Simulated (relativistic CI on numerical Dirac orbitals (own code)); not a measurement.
# Bk77+: q coefficients and field-shift factors

Method of calculation: Dirac-Coulomb-Breit CI, KLI orbitals optimised for each configuration, derivatives by finite differences, unscaled Slater integrals, QED left out (own radial code, finite nucleus).

Configurations in the expansion (outside the closed core [Ne]): 3s2 3p6 3d2, 3s2 3p5 3d3, 3s2 3p4 3d4, 3s 3p6 3d3, 3s 3p5 3d4, 3s2 3p6 3d 4s, 3s2 3p6 3d 4p, 3s2 3p6 4s2. Levels of other configurations are missing.

With x = (α/α₀)² − 1 an excitation energy changes as ω = ω₀ + qx; K = 2q/ω₀ is the relative enhancement. Terms are leading LS components, so labels can repeat. The field-shift factor is F = δν/δ⟨r²⟩ for the transition from the lowest level.

Lowest level 3s2 3p6 3d2 3F_2.

| Level | ω₀ (cm⁻¹) | q (cm⁻¹) | K | F (GHz/fm²) |
| --- | --- | --- | --- | --- |
| 3s2 3p6 3d2 3P_0 | 284523 | 39670 | 0.279 | 5.8 |
| 3s2 3p6 3d2 3F_3 | 2113062 | 2.232e+06 | 2.11 | 210 |
| 3s2 3p6 3d2 3P_2 | 2231537 | 2.237e+06 | 2 | 207 |
| 3s2 3p6 3d2 1G_4 | 2269946 | 2.221e+06 | 1.96 | 212 |
| 3s2 3p6 3d2 3P_1 | 2298881 | 2.261e+06 | 1.97 | 208 |
| 3s2 3p5 3d3 3D°_2 | 3237806 | 336900 | 0.208 | 146 |
| 3s2 3p5 3d3 3P°_1 | 3320256 | 366300 | 0.221 | 148 |
| 3s2 3p5 3d3 3P°_0 | 3347163 | 356600 | 0.213 | 142 |
| 3s2 3p5 3d3 3F°_3 | 3350252 | 324700 | 0.194 | 150 |
| 3s2 3p6 3d2 3F_4 | 4314858 | 4.463e+06 | 2.07 | 419 |
| 3s2 3p6 3d2 1D_2 | 4419872 | 4.485e+06 | 2.03 | 419 |
| 3s2 3p6 3d2 1S_0 | 4691096 | 4.502e+06 | 1.92 | 428 |
| 3s2 3p5 3d3 5F°_3 | 5234835 | 2.549e+06 | 0.974 | 362 |
| 3s2 3p5 3d3 5G°_4 | 5298484 | 2.537e+06 | 0.957 | 368 |
| 3s2 3p5 3d3 5S°_2 | 5318029 | 2.553e+06 | 0.96 | 358 |
| 3s2 3p5 3d3 5D°_2 | 5364070 | 2.572e+06 | 0.959 | 357 |
| 3s2 3p5 3d3 5D°_1 | 5371732 | 2.567e+06 | 0.956 | 344 |
| 3s2 3p5 3d3 3H°_6 | 5375308 | 2.484e+06 | 0.924 | 376 |
| 3s2 3p5 3d3 3G°_5 | 5385161 | 2.512e+06 | 0.933 | 373 |
| 3s2 3p5 3d3 3G°_3 | 5399197 | 2.545e+06 | 0.943 | 353 |
| 3s2 3p5 3d3 5D°_0 | 5400303 | 2.562e+06 | 0.949 | 347 |
| 3s2 3p5 3d3 3F°_4 | 5403667 | 2.53e+06 | 0.936 | 352 |
| 3s2 3p5 3d3 3G°_4 | 5475443 | 2.531e+06 | 0.924 | 360 |

At this charge energies of transitions that change n are usually good to better than 1 %, and those within a shell (Δn = 0) to a few per cent.
